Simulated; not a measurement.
Results of a calculation; reference values are marked as such.
Mg+, 11 electrons, occupied as [Ne] 3s1 (the NIST ground configuration). Level of theory: Dirac Kohn-Sham, OLYP, spin-unpolarised, spherical densities, finite nucleus; Fermi nuclear charge, rms radius 3.057 fm (a radial shooting solver on a logarithmic mesh with Libxc functionals).

Unscreened Slater integrals over Kohn-Sham orbitals (hartree). Large and small components are both included.

integral,value
"F0(3s1/2,3s1/2)",0.31893
"F0(3s1/2,2p3/2)",0.42481
"G1(3s1/2,2p3/2)",0.025779
"F0(3s1/2,2p1/2)",0.42492
"G1(3s1/2,2p1/2)",0.025724
"F0(3s1/2,2s1/2)",0.42409
"G0(3s1/2,2s1/2)",0.019946
"F0(2p3/2,2p3/2)",1.3490
"F2(2p3/2,2p3/2)",0.61033
"F0(2p3/2,2p1/2)",1.3512
"G2(2p3/2,2p1/2)",0.61077
"F0(2p3/2,2s1/2)",1.3223
"G1(2p3/2,2s1/2)",0.79540
"F0(2p1/2,2p1/2)",1.3534
"F0(2p1/2,2s1/2)",1.3243
"G1(2p1/2,2s1/2)",0.79579
"F0(2s1/2,2s1/2)",1.3093

Time and hardware: the calculation behind this needed 0.07 s (wall time) on one thread (processor not recorded).
